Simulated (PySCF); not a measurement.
Fine-structure interval of At⁴⁺ by level of theory

At⁴⁺ [Xe] 4f14 5d10 6s2 6p1 [6p1/2^1, M_J = 1/2] → At⁴⁺ [Xe] 4f14 5d10 6s2 6p1 [6p3/2^1, M_J = 3/2], as a difference of total energies. All numbers are calculated (PySCF 2.14, the two-component X2C-1e Hamiltonian, in x2c-TZVPPall-2c (11s11p9d3f, 110 functions)). Correlated levels: [Kr] 4d10 4f14 frozen; the 24 highest virtual spinors dropped. "Screened" scales the spin-orbit matrix elements by Boettger's factors to mimic the two-electron term; Breit and QED terms are absent.

```csv
method,fine-structure interval (cm⁻¹)
GHF (screened spin-orbit),37297
GMP2 (screened spin-orbit),35404
GHF (bare spin-orbit),38267
```
